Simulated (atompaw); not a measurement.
## PBE PAW (atompaw) dataset for vanadium (V), scalar-relativistic all-electron reference.

* Element: V (Z = 23)
* Generator: atompaw 4.2.0.5
* Type: PAW
* Functional: PBE
* Relativity: scalar-relativistic
* Frozen core: [Ne]
* Valence charge: 13
* Reference configuration: 3s2 3p6 3d3 4s2 4p0
* Partial waves: 3s (bound): rc 1.25 bohr; 4s (bound): rc 1.65 bohr; 3p (bound): rc 1.65 bohr; 4p (bound, empty): rc 1.65 bohr; 3d (bound): rc 1.65 bohr; 3d channel at -0.05 Ry: rc 1.65 bohr
* Local potential: troulliermartins scheme with l = 3 at 0.5 Ry, radius 1.10 bohr
* Core correction: smooth core density matched at 1.15 bohr
* Augmentation charge: sinc compensation charge, radius 1.55 bohr; PAW radius 1.65 bohr; waves and projectors: custom rrkj vanderbiltortho

All-electron outer shells of the reference configuration (PBE, scalar-relativistic, ld1.x):

```csv
shell,level (eV),outermost node (bohr),outermost maximum (bohr)
2s,-602.64,0.09,0.26
2p,-503.16,–,0.21
3s,-70.24,0.38,0.82
3p,-44.04,0.35,0.84
3d,-5.16,–,0.90
4s,-4.70,1.17,2.76
4p,-1.44,1.30,3.63
```

(1) Does this generation succeed?

Results:

(1) No. atompaw 4.2.0.5 stopped with "atompaw: The overlap operator has at least one negative eigenvalue!": the overlap operator built from these waves and projectors is not positive definite.

The atompaw run behind this lasted 4 s of wall time on one thread (processor not recorded).
